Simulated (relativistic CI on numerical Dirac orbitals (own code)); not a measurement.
# Radial parameters of Ac⁵⁵⁺

Computed by Dirac-Coulomb-Breit CI, orbitals from a KLI potential per configuration, a model potential for QED, unscaled Slater integrals (own radial code, finite nucleus).

Slater integrals F^k, G^k are unscaled and averaged over j, outside the closed core [Ar] 3d10; ζ comes from projecting the Hamiltonian with its Breit term on Σ l·s of the shell.

- 4s²4p⁴: F^2(4p,4p) = 320080, ζ(4p) = 1.3792e+06 cm⁻¹; <r>(4p) = 0.3146, <r^2>(4p) = 0.1124 (bohr units).
- 4s4p⁵: G^1(4s,4p) = 418840, ζ(4p) = 1.3784e+06 cm⁻¹; <r>(4s) = 0.304, <r^2>(4s) = 0.1042, <r>(4p) = 0.3147, <r^2>(4p) = 0.1125 (bohr units).
- 4s²4p³4d: F^2(4p,4p) = 320030, ζ(4p) = 1.3805e+06, F^2(4p,4d) = 316740, G^1(4p,4d) = 388000, G^3(4p,4d) = 249690, ζ(4d) = 170120 cm⁻¹; <r>(4p) = 0.3147, <r^2>(4p) = 0.1125, <r>(4d) = 0.3121, <r^2>(4d) = 0.1116 (bohr units).

Averages of the first 10 configurations, taken without configuration mixing, which lowers the lowest level and can move excited configurations by several eV; other configurations of the list can lie among them:

```tsv
Configuration	Parity	States	Average energy above the lowest level (eV)
4s²4p⁴	even	15	175.0
4s4p⁵	odd	12	500.1
4s²4p³4d	odd	200	506.9
4p⁶	even	1	839.6
4s²4p³4f	even	280	778.1
4s4p⁴4d	even	300	825.8
4s4p⁴4f	odd	420	1097.3
4s²4p²4d4f	odd	2100	1111.1
4p⁵4d	odd	60	1159.1
4s4p³4d²	odd	1800	1155.7
```

The run behind this took 3.9 s of wall time on one thread of Arm Neoverse N1. The host was shared with other jobs, which can slow a run.
